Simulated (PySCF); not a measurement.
Isomers of C7H10, one GFN2-xTB conformer each. Single-point energies are computed at PBE0/pcSseg-1 (PySCF, gas phase, no added dispersion term), electronic only.

```
                             SMILES  GFN2-xTB relative energy (kcal/mol)
                    C=C[C@H](C)C#CC                                 41.0
                      C=C1CC/C1=C\C                                 22.6
                     C=CC(=C)/C=C/C                                 36.8
                        CCC1=CC=CC1                                  4.8
                      CC1=CC=C(C)C1                                  0.0
C[C@@H]1[C@H]2C[C@@H]3[C@H]2[C@H]13                                 22.8
                     CC1(C2CC2)C=C1                                 57.7
                      C=C1CC/C1=C/C                                 23.6
                        CC1=CCC=CC1                                  5.1
                 C#C[C@@H](C)C(=C)C                                 43.9
```

Conformers: `[CH2:1]=[CH:2][C@H:3]([CH3:4])[C:5]#[C:6][CH3:7]` with C1–C2–C3–C4 -119°; `[CH2:1]=[CH:2][C:3](=[CH2:4])/[CH:5]=[CH:6]/[CH3:7]` with C1–C2–C3–C4 -148°, C2–C3–C5–C6 27°; `[CH3:1][CH2:2][C:3]1=[CH:4][CH:5]=[CH:6][CH2:7]1` with C1–C2–C3–C4 -119°; `[CH3:1][C:2]1([CH:3]2[CH2:4][CH2:5]2)[CH:6]=[CH:7]1` with C1–C2–C3–C4 -87°; `[CH:1]#[C:2][C@@H:3]([CH3:4])[C:5](=[CH2:6])[CH3:7]` with C2–C3–C5–C6 -37°.

Problem. What does PBE0/pcSseg-1 give for the same structures?

Solution. 
```tsv
SMILES	PBE0/pcSseg-1 E (Eh)	PBE0/pcSseg-1 (kcal/mol)	GFN2-xTB (kcal/mol)	point group
CC1=CC=C(C)C1	-272.36982	0.0	0.0	C2v
CC1=CCC=CC1	-272.36744	1.5	5.1	Cs
CCC1=CC=CC1	-272.36306	4.2	4.8	C1
C=C1CC/C1=C\C	-272.32777	26.4	22.6	Cs
C=CC(=C)/C=C/C	-272.32706	26.8	36.8	C1
C=C1CC/C1=C/C	-272.32623	27.4	23.6	–
C[C@@H]1[C@H]2C[C@@H]3[C@H]2[C@H]13	-272.30615	40.0	22.8	C1
C=C[C@H](C)C#CC	-272.30462	40.9	41.0	C1
C#C[C@@H](C)C(=C)C	-272.29749	45.4	43.9	C1
CC1(C2CC2)C=C1	-272.27206	61.3	57.7	C1
```

Both levels put the same isomer lowest; measured from each level's own lowest isomer, the values differ by up to 17.2 kcal/mol (C[C@@H]1[C@H]2C[C@@H]3[C@H]2[C@H]13: 22.8 against 40.0). As drawn, the highest has a three-membered ring and a quaternary carbon, which the lowest lacks. Neighbours under 2.5 kcal/mol apart (CC1=CC=C(C)C1 and CC1=CCC=CC1; C=C1CC/C1=C\C and C=CC(=C)/C=C/C; C=CC(=C)/C=C/C and C=C1CC/C1=C/C; C[C@@H]1[C@H]2C[C@@H]3[C@H]2[C@H]13 and C=C[C@H](C)C#CC) can change places with a better method, another conformer or zero-point energy. C=C1CC/C1=C\C and C=C1CC/C1=C/C are stereoisomers, 1.0 kcal/mol apart in the conformers taken.

Problem. Which frontier levels, dipoles and rotational constants go with these structures?

Solution. 
```json
{"SMILES": "CC1=CC=C(C)C1", "HOMO (eV, PBE0/pcSseg-1)": "-5.75", "LUMO (eV)": "-0.26", "dipole (D)": "0.79", "A, B, C (MHz)": "6447, 1895, 1505"}
{"SMILES": "CC1=CCC=CC1", "HOMO (eV, PBE0/pcSseg-1)": "-6.56", "LUMO (eV)": "0.60", "dipole (D)": "0.23", "A, B, C (MHz)": "4892, 2406, 1662"}
{"SMILES": "CCC1=CC=CC1", "HOMO (eV, PBE0/pcSseg-1)": "-6.05", "LUMO (eV)": "-0.37", "dipole (D)": "0.74", "A, B, C (MHz)": "6332, 1846, 1566"}
{"SMILES": "C=C1CC/C1=C\\C", "HOMO (eV, PBE0/pcSseg-1)": "-6.24", "LUMO (eV)": "-0.78", "dipole (D)": "0.64", "A, B, C (MHz)": "4836, 1970, 1437"}
{"SMILES": "C=CC(=C)/C=C/C", "HOMO (eV, PBE0/pcSseg-1)": "-6.29", "LUMO (eV)": "-0.78", "dipole (D)": "0.66", "A, B, C (MHz)": "3988, 1821, 1297"}
{"SMILES": "C=C1CC/C1=C/C", "HOMO (eV, PBE0/pcSseg-1)": "-6.30", "LUMO (eV)": "-0.83", "dipole (D)": "0.36", "A, B, C (MHz)": "4210, 2257, 1512"}
{"SMILES": "C[C@@H]1[C@H]2C[C@@H]3[C@H]2[C@H]13", "HOMO (eV, PBE0/pcSseg-1)": "-7.12", "LUMO (eV)": "1.75", "dipole (D)": "0.20", "A, B, C (MHz)": "5766, 2668, 2362"}
{"SMILES": "C=C[C@H](C)C#CC", "HOMO (eV, PBE0/pcSseg-1)": "-7.13", "LUMO (eV)": "0.33", "dipole (D)": "0.45", "A, B, C (MHz)": "4570, 1370, 1119"}
{"SMILES": "C#C[C@@H](C)C(=C)C", "HOMO (eV, PBE0/pcSseg-1)": "-7.13", "LUMO (eV)": "0.43", "dipole (D)": "0.93", "A, B, C (MHz)": "3915, 1969, 1623"}
{"SMILES": "CC1(C2CC2)C=C1", "HOMO (eV, PBE0/pcSseg-1)": "-7.19", "LUMO (eV)": "0.09", "dipole (D)": "0.34", "A, B, C (MHz)": "4415, 2373, 1877"}
```

Problem. As an exercise, what shares would exp(−E/RT) give at 298.15 K from these electronic energies alone (no entropy, no degeneracies)?

Solution. RT = 0.592 kcal/mol: CC1=CC=C(C)C1 92.5 %, CC1=CCC=CC1 7.4 %, CCC1=CC=CC1 0.1 %, C=C1CC/C1=C\C under 0.1 %, C=CC(=C)/C=C/C under 0.1 %, C=C1CC/C1=C/C under 0.1 %, C[C@@H]1[C@H]2C[C@@H]3[C@H]2[C@H]13 under 0.1 %, C=C[C@H](C)C#CC under 0.1 %, C#C[C@@H](C)C(=C)C under 0.1 %, CC1(C2CC2)C=C1 under 0.1 %.

Cost: 10 timed runs behind this (PBE0/pcSseg-1 NMR shielding; inputs of 17 atoms) took 16 to 70 s of wall time each (median 20 s), on one thread of various Arm Neoverse and Intel Xeon processors (where recorded). Some hosts were shared with other jobs.
